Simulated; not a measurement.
Consider the substitution at a C–C bond: `CC(C)(C)[SiH3]` + `C[O][Sn]([OH])([F])[F]` → `C[O][Sn]([F])([F])[O]C` + `CC(C)[SiH3]`.

Program: an electronic-structure code. Geometries: PBE0-D4/def2-TZVP. ΔE: electronic, gas phase. CBS: MP2 limit from def2 TZ/QZ plus the TZ coupled-cluster correction, frozen cores. DFT in def2-TZVPP. HSE06 is defined as in plane-wave codes. Elements past krypton have def2 core potentials. For Sn outer-core shells are correlated without core-valence functions, which leaves a few kJ/mol of doubt a bond. One conformer a species, not always the lowest.

`CC(C)(C)[SiH3]`:

Z-matrix (Å, degrees):
```
C
C 1 1.528
H 1 1.094 2 111.8
H 1 1.094 2 111.8 3 121.1
H 1 1.097 2 110.1 3 -119.5
C 2 1.528 1 109.8 3 179.8
C 2 1.528 1 109.8 3 59.1
Si 2 1.892 1 109.2 3 -60.5
H 6 1.094 2 111.8 1 59.1
H 6 1.094 2 111.8 1 -179.8
H 6 1.097 2 110.1 1 -60.4
H 7 1.094 2 111.8 1 -59.1
H 7 1.094 2 111.8 1 179.8
H 7 1.097 2 110.1 1 60.4
H 8 1.490 2 110.4 1 -60.0
H 8 1.490 2 110.4 1 60.0
H 8 1.490 2 110.4 1 180.0
```

`C[O][Sn]([OH])([F])[F]`:

Cartesian coordinates in Å:
```
C 1.576 0.028 -0.806
O 1.064 -0.329 0.469
Sn -0.826 -0.313 0.808
O -1.643 1.366 0.317
F -1.742 -1.695 -0.123
F -1.059 -0.697 2.643
H 2.664 0.034 -0.719
H 1.295 -0.699 -1.575
H 1.249 1.025 -1.120
H -2.578 1.280 0.107
```

`C[O][Sn]([F])([F])[O]C`:

Z-matrix (Å, degrees):
```
C
O 1 1.419
H 1 1.092 2 106.9
H 1 1.094 2 112.3 3 -118.8
H 1 1.095 2 111.8 3 118.5
Sn 2 1.927 1 121.1 3 172.4
F 6 1.896 2 108.4 1 -38.6
F 6 1.896 2 106.8 1 -155.9
O 6 1.927 2 117.3 1 82.3
C 9 1.419 6 121.1 2 82.3
H 10 1.092 9 106.9 6 172.4
H 10 1.095 9 111.8 6 -69.1
H 10 1.094 9 112.3 6 53.6
```

`CC(C)[SiH3]`:

Z-matrix (Å, degrees):
```
C
C 1 1.526
H 1 1.093 2 112.1
H 1 1.095 2 110.9 3 120.4
H 1 1.095 2 111.1 3 -120.4
C 2 1.526 1 111.4 3 -177.7
Si 2 1.884 1 111.1 3 57.8
H 2 1.098 1 108.5 3 -58.4
H 6 1.093 2 112.1 1 177.6
H 6 1.094 2 111.1 1 -61.9
H 6 1.095 2 110.9 1 57.3
H 7 1.489 2 110.8 1 -178.1
H 7 1.490 2 109.9 1 62.2
H 7 1.489 2 110.8 1 -57.5
```

```csv
level,ΔE (kJ/mol)
PBE0-D4,63.0
HSE06-D4,62.5
RPA@PBE/def2-TZVPP,59.8
CCSD(T)/def2-TZVPP,65.5
```

Q: What does CCSD(T)/CBS give? (An estimate is asked.)

A: the program gave: +66.2 kJ/mol. The listed levels differ from it by -3.2, -3.7, -6.4, -0.7 kJ/mol.

Largest T1 diagnostic among the species: 0.015.

At CCSD(T), def2-SVP lies −9.8 kJ/mol from the extrapolated value and def2-TZVPP −0.7 kJ/mol. In def2-TZVPP, CCSD(T) changes the Hartree–Fock value by +20.2 kJ/mol (the triples alone add +2.1 kJ/mol) and MP2 changes it by +28.8 kJ/mol.

CCSD(T)/CBS has its own doubt, a few kJ/mol and more with outer-core shells, so smaller differences from it don't rank the levels.

Wall times of runs on species here (10 to 17 atoms): PBE0-D4/def2-TZVPP single point (4 runs), 2.8 to 5 s each on 2 to 4 threads, plus one NVIDIA H100 GPU for one of the runs; CCSD(T)/def2-SVP single point (4 runs), 3.9 to 7 s each on 2 to 4 threads, plus one NVIDIA H100 GPU for 2 of the runs; PBE0-D4/def2-TZVP relaxation (4 runs), 15 to 69 s each on 2 to 4 threads, plus one NVIDIA H100 GPU for 2 of the runs; CCSD(T)/def2-TZVPP single point (4 runs), 9.5 s to 4.3 min each on 2 to 4 threads, plus one NVIDIA H100 GPU for 2 of the runs; PBE0-D4/def2-TZVP vibrational analysis (3 runs), 1.8 to 2.5 min each on 2 to 4 threads, plus one NVIDIA H100 GPU for 2 of the runs. They ran on various AMD EPYC and Intel Xeon processors. The hosts and some GPUs were shared with other jobs. The program was a development build.
